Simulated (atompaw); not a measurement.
**PBE PAW (atompaw) dataset for zinc, scalar-relativistic all-electron reference.**

Input for atompaw 4.2.0.5:

```
Zn 30
GGA-PBE scalarrelativistic loggrid 1500 logderivrange -8 5 326
4 4 3 0 0 0
4 1 0
0 0 0
c
c
c
v
c
v
v
v
2
1.85 1.85 1.40 1.25
y
0.65
n
n
y
0.5
n
custom rrkj gramschmidtortho besselshape
3 -0.5 troulliermartins
1.85
1.85
0.75
1.25
1.35
1.35
PWSCFOUT
UPFDX 0.0125d0 UPFXMIN -7.d0 UPFZMESH 30.d0
END
```

Command:

```bash
atompaw < Zn.input > Zn.log
```

Output (summary file):

```
[... start of the log left out ...]
   Valence                  :     -452.02155165376013

 PAW parameters:
       lmax =            2
         rc =    1.8557415584196102
        irc =         1051
   rc_shape =    1.8557415584196102
    rc_vloc =    1.4072321004069988
    rc_core =    1.2513833210384362
   Vloc: Norm-conserving Troullier-Martins with l= 3;e=  -5.0000E-01
   Projector type: RRKJ pseudization + Gram-Schmidt ortho.
   Bessel compensation charge shape zeroed at rc

 Number of basis functions     6
 No.   n  nodes  l      Energy         Cp coeff         Occ
  1    4    3    0   -0.4394389E+00  0.1000000E+01  0.2000000E+01
  2  999    4    0    0.6500000E+00  0.3511248E-02  0.0000000E+00
  3    3    1    1   -0.6129970E+01  0.1000000E+01  0.6000000E+01
  4    4    2    1   -0.8199220E-01  0.5840894E+00  0.0000000E+00
  5    3    0    2   -0.7453084E+00  0.1000000E+01  0.1000000E+02
  6  999    1    2    0.5000000E+00  0.1270183E+00  0.0000000E+00

 Eigenvalues of overlap operator (in the basis of projectors):
    1       -3.14181530E+00
    2        4.32620575E-01
    3        4.56994700E+00
    4        5.27354874E+00
    5        1.12649286E+01
    6        5.92604126E+01

The overlap operator has at least one negative eigenvalue!
It might be not positive definite...
Program is stopping.
This probably means that your projectors are too similar
or that your PAW basis is incomplete.
Advice: try to change your input parameters (f.i. : reference energies).
```

The run stopped because the overlap operator built from these waves and projectors is not positive definite.

The run took about 6.3 s on one core of a shared server CPU.
